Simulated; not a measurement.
Program: an electronic-structure code.

The input (input.yaml):

```yaml
crystal:
  lattice:
    - [8.1, 0.0, 0.0]
    - [0.0, 8.1, 0.0]
    - [0.0, 0.0, 8.1]
  atoms:
    - { symbol: Al, position: [0.48677962, 0.01281038, -0.01282105] }
    - { symbol: Al, position: [0.75340517, 0.25258931, -0.00349698] }
    - { symbol: Al, position: [0.76276198, 0.0128408, 0.26314738] }
    - { symbol: Al, position: [0.0025075, 0.00349251, -0.00350319] }
    - { symbol: Al, position: [0.24757427, 0.25205378, 0.0006241] }
    - { symbol: Al, position: [0.49614394, 0.49709737, -0.00347547] }
    - { symbol: Al, position: [0.76275828, 0.73684448, -0.01284771] }
    - { symbol: Al, position: [0.24701347, 0.00345552, 0.25376024] }
    - { symbol: Al, position: [0.49612922, 0.25257582, 0.2537827] }
    - { symbol: Al, position: [0.75338334, 0.49709431, 0.25376852] }
    - { symbol: Al, position: [0.49614289, 0.00346586, 0.50289203] }
    - { symbol: Al, position: [0.74928254, 0.25205969, 0.5023481] }
    - { symbol: Al, position: [0.7534042, 0.00348533, 0.74739997] }
    - { symbol: Al, position: [0.00198296, 0.49764643, 0.00062665] }
    - { symbol: Al, position: [0.24701387, 0.74622943, -0.00346627] }
    - { symbol: Al, position: [0.00198024, 0.25205241, 0.24967229] }
    - { symbol: Al, position: [0.24759248, 0.4976658, 0.24967915] }
    - { symbol: Al, position: [0.48685297, 0.73694036, 0.26304808] }
    - { symbol: Al, position: [0.00198368, -0.00063768, 0.50234461] }
    - { symbol: Al, position: [0.24804295, 0.25156931, 0.501868] }
    - { symbol: Al, position: [0.50022896, 0.49767048, 0.5023199] }
    - { symbol: Al, position: [0.75338453, 0.74622006, 0.50289474] }
    - { symbol: Al, position: [0.2475738, -0.00063477, 0.74793616] }
    - { symbol: Al, position: [0.50023326, 0.25204484, 0.7479457] }
    - { symbol: Al, position: [0.74928289, 0.4976425, 0.74793102] }
    - { symbol: Al, position: [0.00249771, 0.74620007, 0.25378956] }
    - { symbol: Al, position: [0.00149572, 0.49811944, 0.50187016] }
    - { symbol: Al, position: [0.24759308, 0.75031007, 0.50232396] }
    - { symbol: Al, position: [0.00150991, 0.25158612, 0.74840369] }
    - { symbol: Al, position: [0.24804321, 0.49812188, 0.74842089] }
    - { symbol: Al, position: [0.49613008, 0.74620777, 0.74741379] }
    - { symbol: Al, position: [0.0019794, 0.75031656, 0.74793897] }
    - { symbol: C, position: [0.62486839, 0.87490599, 0.1250893] }
basis:
  ecutwfc: 420.0
kpoints:
  mp_grid: { grid: [3, 3, 3] }
hamiltonian:
  xc: pbe
scf:
  occupations: { method: gaussian, width: 0.1 }
  lower_state_search: "off"
  max_iter: 66
neb:
  images: 2
  f_tol: 0.05
  max_iterations: 8
  order_check: false
  climbing: false
  final_atoms:
    - { symbol: Al, position_ang: [0.51305067, 0.01296967, -0.01328963] }
    - { symbol: Al, position_ang: [0.75227135, 0.25217939, 0.00015045] }
    - { symbol: Al, position_ang: [0.75280672, 0.00359071, 0.25328917] }
    - { symbol: Al, position_ang: [-0.00262961, 0.00358247, -0.00392697] }
    - { symbol: Al, position_ang: [0.24647143, 0.25268335, -0.00392667] }
    - { symbol: Al, position_ang: [0.50368406, 0.4972845, -0.00392649] }
    - { symbol: Al, position_ang: [0.75277197, 0.74636896, -0.00392702] }
    - { symbol: Al, position_ang: [0.23713393, 0.0129079, 0.26270361] }
    - { symbol: Al, position_ang: [0.50369011, 0.25270887, 0.25328635] }
    - { symbol: Al, position_ang: [0.75224781, 0.4978006, 0.24915986] }
    - { symbol: Al, position_ang: [0.50368914, 0.00358641, 0.50243546] }
    - { symbol: Al, position_ang: [0.75181698, 0.25171351, 0.50141224] }
    - { symbol: Al, position_ang: [0.75227752, -0.00051673, 0.74750225] }
    - { symbol: Al, position_ang: [-0.00212696, 0.4977811, 0.00015232] }
    - { symbol: Al, position_ang: [0.23708137, 0.73700434, -0.01328655] }
    - { symbol: Al, position_ang: [-0.0020993, 0.25214721, 0.24916176] }
    - { symbol: Al, position_ang: [0.24646126, 0.49724158, 0.25329248] }
    - { symbol: Al, position_ang: [0.51301091, 0.7370367, 0.2627268] }
    - { symbol: Al, position_ang: [-0.00210542, -0.00052041, 0.50188852] }
    - { symbol: Al, position_ang: [0.25057593, 0.25215148, 0.50188775] }
    - { symbol: Al, position_ang: [0.4995918, 0.49779255, 0.50189839] }
    - { symbol: Al, position_ang: [0.75225446, 0.75046326, 0.50189862] }
    - { symbol: Al, position_ang: [0.24646762, 0.00358754, 0.74696006] }
    - { symbol: Al, position_ang: [0.4995975, 0.25218478, 0.7475026] }
    - { symbol: Al, position_ang: [0.75181138, 0.49824284, 0.74794653] }
    - { symbol: Al, position_ang: [-0.00266245, 0.74636218, 0.25328875] }
    - { symbol: Al, position_ang: [-0.00165823, 0.49823856, 0.5014133] }
    - { symbol: Al, position_ang: [0.24646823, 0.74636548, 0.50244111] }
    - { symbol: Al, position_ang: [-0.00165592, 0.25171075, 0.74794301] }
    - { symbol: Al, position_ang: [0.25057496, 0.49777527, 0.74750688] }
    - { symbol: Al, position_ang: [0.50368751, 0.74636702, 0.74696978] }
    - { symbol: Al, position_ang: [-0.00213305, 0.75046003, 0.74750673] }
    - { symbol: C, position_ang: [0.37508506, 0.874969, 0.12466437] }
```

Command:

```bash
$ dft run input.yaml --threads 4 --pin off --max-ram 10240MiB --backend cpu --events-out ev --progress --plain --runs-dir out
```

Task: Does this input run?

Result: The input was rejected before any iteration.

```
Error: 33 input errors — fix all and re-run
  1. invalid value for `neb.final_atoms`: atom 0 takes position alone, and under basis.gaussian position_ang alone
  2. invalid value for `neb.final_atoms`: atom 1 takes position alone, and under basis.gaussian position_ang alone
  3. invalid value for `neb.final_atoms`: atom 2 takes position alone, and under basis.gaussian position_ang alone
  4. invalid value for `neb.final_atoms`: atom 3 takes position alone, and under basis.gaussian position_ang alone
  5. invalid value for `neb.final_atoms`: atom 4 takes position alone, and under basis.gaussian position_ang alone
  6. invalid value for `neb.final_atoms`: atom 5 takes position alone, and under basis.gaussian position_ang alone
  7. invalid value for `neb.final_atoms`: atom 6 takes position alone, and under basis.gaussian position_ang alone
[...]
 31. invalid value for `neb.final_atoms`: atom 30 takes position alone, and under basis.gaussian position_ang alone
 32. invalid value for `neb.final_atoms`: atom 31 takes position alone, and under basis.gaussian position_ang alone
 33. invalid value for `neb.final_atoms`: atom 32 takes position alone, and under basis.gaussian position_ang alone
```

Time and hardware: the PBE path search behind this (33 atoms in its input) lasted 0.03 s of wall time on 4 threads of Intel Xeon Platinum 8488C (Sapphire Rapids). The host was shared with other jobs. The program was a development build.
